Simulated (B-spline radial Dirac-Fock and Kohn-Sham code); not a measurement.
**Auger decay of the L3 hole in Lv**

System: atomic livermorium, [Rn] 5f14 6d10 7s2 7p4 (predicted ground configuration).

The run's input, task.json:

```json
{"items": [{
  "Z": 116,
  "q": 0,
  "cfg": [[1, 0, 2], [2, 0, 2], [2, 1, 6], [3, 0, 2], [3, 1, 6], [3, 2, 10], [4, 0, 2], [4, 1, 6], [4, 2, 10], [4, 3, 14], [5, 0, 2], [5, 1, 6], [5, 2, 10], [5, 3, 14], [6, 0, 2], [6, 1, 6], [6, 2, 10], [7, 0, 2], [7, 1, 4]],
  "A": 293,
  "rrms": 6.1226,
  "do": ["binding", "quiet", "decay"],
  "holes": ["K", "L1", "L2", "L3", "M1", "M2", "M3", "M4", "M5", "N1", "N2", "N3", "N4", "N5", "N6", "N7"]
}]}
```

Launch: `python xray_run.py task.json out`

Method: independent-particle rates on relativistic LDA orbitals of the hole state (multipoles up to L = 3, Coulomb Auger matrix elements, transition energies from Dirac-Fock). Computed with an atomic code on a B-spline grid. Kinetic energies are configuration averages from the vacuum level; the two-hole energies are estimated from single-hole states.

```
transition  kinetic energy (eV)  width (meV)  share (%)
   L3-M1M3               9322.1          219        3.5
   L3-M2M3               9838.8          378        6.0
   L3-M1M4              10132.3         79.4        1.3
   L3-M1M5              10656.9          183        2.9
   L3-M3M3              13068.8          338        5.4
   L3-M3M4              13895.2          394        6.3
   L3-M3M5              14425.0          424        6.7
   L3-M4M5              15236.8          937       14.9
   L3-M5M5              15763.0          548        8.7
   L3-M3N2              18035.6         96.1        1.5
   L3-M3N3              18983.9          156        2.5
   L3-M3N4              19392.8          104        1.7
   L3-M3N5              19540.9          111        1.8
   L3-M4N5              20374.8          171        2.7
   L3-M5N4              20746.6          204        3.2
   L3-M5N5              20896.2          231        3.7
```

The listed channels hold 73 % of the non-radiative rate. Summed by principal shells, of 6.29 eV in all: LMM 58.0 %, LMN 28.2 %, LMO 7.3 %, LNN 3.1 %, LNO 1.6 %, LMP 1.2 %.
